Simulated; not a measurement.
```yaml
crystal:
  periodic: [false, false, false]
  atoms:
    - {symbol: C, position_ang: [0.485312, -2.129284, 0.376690]}
    - {symbol: C, position_ang: [-1.360531, 1.210343, -1.369272]}
    - {symbol: C, position_ang: [0.600161, -0.244755, -1.581153]}
    - {symbol: C, position_ang: [-1.205198, -0.739003, 0.474222]}
    - {symbol: C, position_ang: [0.686911, -0.426058, 2.205663]}
    - {symbol: C, position_ang: [0.501293, 1.288090, 0.099097]}
    - {symbol: C, position_ang: [2.099887, -0.364698, 0.581401]}
    - {symbol: C, position_ang: [-2.029107, 0.750400, -0.258283]}
    - {symbol: C, position_ang: [-0.292972, -0.643503, -0.593686]}
    - {symbol: C, position_ang: [1.206254, -1.238866, 1.289246]}
    - {symbol: C, position_ang: [-0.583365, 0.472447, -2.300727]}
    - {symbol: C, position_ang: [-0.415530, 2.245734, -0.856889]}
    - {symbol: C, position_ang: [1.170597, 0.439588, -0.309979]}
    - {symbol: C, position_ang: [-0.502473, 0.258524, 1.231221]}
    - {symbol: H, position_ang: [0.923493, -3.033259, -0.114765]}
    - {symbol: H, position_ang: [-0.175763, -2.925734, 0.938568]}
    - {symbol: H, position_ang: [-1.759707, 2.005353, -1.850605]}
    - {symbol: H, position_ang: [1.358554, -1.148325, -2.100538]}
    - {symbol: H, position_ang: [-2.010246, -1.035049, 1.019744]}
    - {symbol: H, position_ang: [-0.097380, -1.086315, 2.953012]}
    - {symbol: H, position_ang: [1.222879, 0.472728, 2.714791]}
    - {symbol: H, position_ang: [1.309021, 2.046249, 0.992674]}
    - {symbol: H, position_ang: [2.803686, -0.918519, -0.239177]}
    - {symbol: H, position_ang: [2.856003, 0.134262, 1.132221]}
    - {symbol: H, position_ang: [-2.882054, -0.307946, -0.944757]}
    - {symbol: H, position_ang: [-2.798510, 1.099687, 0.073963]}
    - {symbol: H, position_ang: [-1.077387, -2.125410, -0.765079]}
    - {symbol: H, position_ang: [1.992038, -1.973794, 1.859711]}
    - {symbol: H, position_ang: [-1.097596, -0.202082, -2.749525]}
    - {symbol: H, position_ang: [0.318366, 0.940767, -2.981714]}
    - {symbol: H, position_ang: [0.533367, 2.960149, -1.240870]}
    - {symbol: H, position_ang: [-1.142695, 2.970222, 0.223266]}
    - {symbol: H, position_ang: [1.976493, 0.977713, -0.886554]}
    - {symbol: H, position_ang: [-0.990096, 1.222479, 1.997990]}
basis:
  gaussian: {orbitals: def2-SVP}
total_charge: -1
magnetization: {spin_polarized: true, initial_magnetization: 1}
hamiltonian: {xc: {name: wB97}}
scf: {omitted_lower_state_checks: [starts]}
```

```sh
$ dft run in.yaml --threads 2 --pin off --events-out ev --progress --plain --max-ram 32768MiB --backend cuda --devices 0, --max-vram 18GiB
```

Output, abridged:

```
Functional definition: wB97
3372 factors; their error is unknown
1064 factors; integrals over basis functions are off by at most 2.5e-5 eV
mean field evaluation 1: about -14792.9630 eV, gradient 2.7e1 eV
mean field evaluation 2: about -14796.0849 eV, gradient 1.9e1 eV
mean field evaluation 4: about -14797.8928 eV, gradient 2.1e0 eV
mean field evaluation 8: about -14797.9570 eV, gradient 4.9e-1 eV
mean field evaluation 16: about -14797.7996 eV, gradient 1.8e-2 eV
mean field evaluation 32: about -14797.7996 eV, gradient 7.5e-5 eV
mean field -14797.79963183 eV, -543.8091061609 hartree, gradient 5.4e-5 eV, S^2 0.765013; 0 other end points of the search recorded, 0 dependent functions left out
reference -14797.79961918 eV, -543.8091056959 hartree; 53, 52 occupied and 243, 244 virtual orbitals, 3372 factors
Total energy: -14797.79961918 eV, -543.8091056959 hartree
Checks for a lower state left out: starts
```

Hardware: 2 threads of AMD EPYC 7R13 on a shared host and a share (18 GiB) of an NVIDIA H100 80GB HBM3. Wall time 30 s, peak host memory 1.3 GiB.

The highest occupied level of an anion often lies above zero with these methods, and sets without diffuse functions describe the outer electron poorly.
